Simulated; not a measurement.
Isolated molecules relaxed with PBE0-D4/def2-TZVP; ΔE leaves out vibrations. CBS: MP2 limit from def2 TZ/QZ plus the TZ coupled-cluster correction, frozen cores. This one scheme is used for every species. DFT in def2-TZVPP. B3LYP here is the variant with VWN-RPA as its local correlation; programs differ in this. For Ga outer-core shells are correlated without core-valence functions, which leaves a few kJ/mol of doubt a bond. Scalar relativity is left out up to krypton. One conformer a species, not always the lowest. Close contacts that the SMILES don't draw, and that count in the energies: O···Ga 2.46 Å in `[CH3][GaH][BH]CO`; O···B 1.68 Å in `BCO`.

Reaction (cleavage of the Ga–B bond): `[CH3][GaH][BH]CO` + NH₃ → `[CH3][GaH][NH2]` + `BCO`

**Question.** Is it downhill or uphill in electronic energy at CCSD(T)/CBS, and by how much? (Estimate.)

**Answer.** The calculation gave: Downhill: ΔE = -52.6 kJ/mol.

**Question.** What do these levels give: r2SCAN-D4, B3LYP-D4, ωB97M-V, PBE, r2SCAN, PBE0, B3LYP, HF/def2-TZVPP, CCSD/def2-TZVPP, CCSD(T)/def2-TZVPP, MP2/def2-QZVPP, SCS-MP2/def2-QZVPP? (Estimate.)

**Answer.** The calculation gave: r2SCAN-D4 -52.8, B3LYP-D4 -47.6, ωB97M-V -52.1, PBE -54.0, r2SCAN -54.1, PBE0 -50.9, B3LYP -53.9, HF/def2-TZVPP -41.0, CCSD/def2-TZVPP -50.6, CCSD(T)/def2-TZVPP -53.9, MP2/def2-QZVPP -62.4, SCS-MP2/def2-QZVPP -61.0 kJ/mol.

Largest T1 diagnostic among the species: 0.013.

The D4 term adds +6.3 kJ/mol with B3LYP and +3.7 kJ/mol with PBE0; it sums over pairs of atoms, weighted by their polarisabilities, and B3LYP, whose exchange is more repulsive, gets the larger term. In def2-TZVPP, CCSD(T) changes the Hartree–Fock value by −12.9 kJ/mol (the triples alone add −3.2 kJ/mol) and MP2 changes it by −21.6 kJ/mol.

Wall times of runs on species here (4 to 13 atoms): PBE0-D4/def2-TZVPP single point (4 runs), 0.46 to 3.5 s each on 2 threads, plus one NVIDIA H100 GPU for one of the runs; PBE0-D4/def2-TZVP vibrational analysis (3 runs), 7.5 s to 2.1 min each on 2 threads. They ran on AMD EPYC 7R13 or Arm Neoverse V2 (where recorded). Some hosts and some GPUs were shared, so the times are rough. The program was a development build.
